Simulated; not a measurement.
A set of 12 reactions (group exchange), with CCSD(T)/CBS values in kJ/mol:

| reaction | ΔE |
| --- | --- |
| `CN([SiH3])B[SiH3]` + `Cl[SiH]1CO1` → `C[Si]1(Cl)CO1` + `[SiH3]BN[SiH3]` | -89.2 |
| `C[SiH2][TeH]` + `NC[SiH2]F` → `NC([TeH])[SiH2]F` + `C[SiH3]` | 76.9 |
| `[CH3][Sn]([OH])([F])[Cl]` + CH₄ → `[CH3][Sn]([CH3])([F])[Cl]` + H₂O | 34.9 |
| `FBC1(F)C=N1` + `C/C=C/O` → `O/C=C/BF` + `CC1(F)C=N1` | -55.5 |
| `C[Se]C` + BH₃ → `B[Se]C` + CH₄ | -155.5 |
| `[OH][AlH][I]` + `CF` → `F[CH2][AlH][I]` + H₂O | 165.0 |
| `B/C(O)=C/C` + `NCCN` → `CC(N)CN` + `BC(=C)O` | 2.5 |
| `N[Si](N)(Cl)Br` + SiH₄ → `N[Si](N)([SiH3])Cl` + HBr | 110.5 |
| `N#CC(F)(F)F` + `[F][GeH2][Cl]` → `N#[C][GeH]([F])[Cl]` + `FC(F)F` | -77.4 |
| `FCSS` + `CCl` → `FCCCl` + `SS` | -3.4 |
| `BCC(F)Cl` + `[AlH3]` → `B[CH2][AlH2]` + `FCCl` | -60.8 |
| `[OH][Ta]([OH])([F])=[S]` + CH₄ → `[CH3][Ta]([OH])([F])=[S]` + H₂O | 146.4 |

Program: an electronic-structure code. Geometries: PBE0-D4/def2-TZVP. ΔE: electronic, gas phase. CCSD(T)/CBS adds triple-zeta CCSD(T) − MP2 to the extrapolated MP2 energy (def2 sets, frozen cores). This one scheme is used for every species. Double bonds are as drawn, so ΔE can hold a change between cis and trans. Functionals use def2-TZVPP. B3LYP here is the variant with VWN-RPA as its local correlation; programs differ in this. Elements past krypton have def2 core potentials. For Br, Ge, I, Se, Sn, Ta, Te outer-core shells are correlated without core-valence functions, which leaves a few kJ/mol of doubt a bond. Scalar relativity is left out up to krypton. Each species was taken in one conformer, which may not be the lowest.

Give the mean, mean absolute and largest difference (level minus CCSD(T)/CBS, kJ/mol) for: PBE-D4, r2SCAN-D4, PBE0-D4, ωB97X-V, PBE, PBE0, B3LYP, HF/def2-TZVPP, MP2/def2-TZVPP, SCS-MP2/def2-TZVPP, CCSD(T)/def2-TZVPP, SCS-MP2/def2-QZVPP, HF/CBS(def2), MP2/CBS(def2). (Estimate.)

The calculation gave: 
```tsv
level	mean	mean absolute	largest
PBE-D4	-1.1	8.2	-16.2
r2SCAN-D4	1.4	6.6	13.3
PBE0-D4	-0.4	4.5	-9.1
ωB97X-V	3.7	4.6	12.4
PBE	-0.4	8.3	-15.8
PBE0	0.3	5.3	9.9
B3LYP	3.4	5.2	15.1
HF/def2-TZVPP	8.4	13.0	23.5
MP2/def2-TZVPP	0.8	3.0	8.6
SCS-MP2/def2-TZVPP	2.9	4.3	10.3
CCSD(T)/def2-TZVPP	0.2	2.0	3.7
SCS-MP2/def2-QZVPP	2.8	3.5	8.4
HF/CBS(def2)	8.6	12.9	23.6
MP2/CBS(def2)	0.6	2.9	11.4
```

The largest T1 diagnostic in the set is 0.020, for `[OH][Ta]([OH])([F])=[S]` (customary mark 0.02).

CCSD(T)/CBS is a level of theory with its own doubt, and the functionals carry their triple-zeta basis error, so these figures describe this set and don't rank the functionals.

Wall times of runs on species here (2 to 15 atoms): PBE-D4/def2-TZVPP single point (44 runs), 0.25 to 13 s each on 2 to 4 threads; r2SCAN-D4/def2-TZVPP single point (44 runs), 0.45 to 18 s each on 2 to 4 threads; wB97X-V/def2-TZVPP single point (44 runs), 0.5 to 32 s each on 2 to 4 threads; MP2/def2-QZVPP single point (30 runs), 4.1 to 74 s each on 2 to 4 threads, plus one NVIDIA H100 GPU for 3 of the runs; PBE0-D4/def2-TZVP relaxation (43 runs), 0.8 s to 1.7 min each on 2 to 4 threads, plus one NVIDIA H100 GPU for 2 of the runs; PBE0-D4/def2-TZVP vibrational analysis (36 runs), 0.8 s to 16 min each on 2 to 4 threads. They ran on various AMD EPYC, Arm Neoverse and Intel Xeon processors (where recorded). Some hosts and some GPUs were shared, and the program was a development build.
